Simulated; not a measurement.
All-electron atom: Am IV in [Rn] 5f5.5 7p0.5 (fractional occupations, a model configuration). Method: Dirac Kohn-Sham, PBE, spin-unpolarised, spherical densities, finite nucleus; open shells fill j = l - 1/2 first; Fermi nuclear charge, rms radius 5.9048 fm; computed with a radial shooting solver on a logarithmic mesh with Libxc functionals.

Unscreened Slater integrals over Kohn-Sham orbitals (eV). Large and small components are both included. Empty in this configuration: 5f7/2.

F0(7p1/2,7p1/2): 6.8670
F0(7p1/2,5f5/2): 8.7019
G2(7p1/2,5f5/2): 0.53040
F0(7p1/2,6p3/2): 8.3503
G2(7p1/2,6p3/2): 0.70544
F0(7p1/2,6p1/2): 8.4980
G0(7p1/2,6p1/2): 0.42946
F0(7p1/2,5f7/2): 8.6817
G4(7p1/2,5f7/2): 0.50057
F0(5f5/2,5f5/2): 20.470
F2(5f5/2,5f5/2): 10.174
F4(5f5/2,5f5/2): 6.6325
F0(5f5/2,6p3/2): 16.081
F2(5f5/2,6p3/2): 7.0554
G2(5f5/2,6p3/2): 4.4955
G4(5f5/2,6p3/2): 3.3543
F0(5f5/2,6p1/2): 17.686
G2(5f5/2,6p1/2): 6.1257
F0(5f5/2,5f7/2): 20.224
F2(5f5/2,5f7/2): 10.042
F4(5f5/2,5f7/2): 6.5417
G2(5f5/2,5f7/2): 10.029
G4(5f5/2,5f7/2): 6.5350
G6(5f5/2,5f7/2): 4.7910
F0(6p3/2,6p3/2): 14.187
F2(6p3/2,6p3/2): 7.7965
F0(6p3/2,6p1/2): 15.065
G2(6p3/2,6p1/2): 7.7430
F0(6p3/2,5f7/2): 15.976
F2(6p3/2,5f7/2): 7.1100
G2(6p3/2,5f7/2): 4.6630
G4(6p3/2,5f7/2): 3.4584
F0(6p1/2,6p1/2): 16.223
F0(6p1/2,5f7/2): 17.543
G4(6p1/2,5f7/2): 4.5351
F0(5f7/2,5f7/2): 19.987
F2(5f7/2,5f7/2): 9.9207
F4(5f7/2,5f7/2): 6.4600
F6(5f7/2,5f7/2): 4.7345

The run behind this took 0.27 s (wall time) on one thread of Arm Neoverse N1. The host was shared with other jobs, which can slow a run.
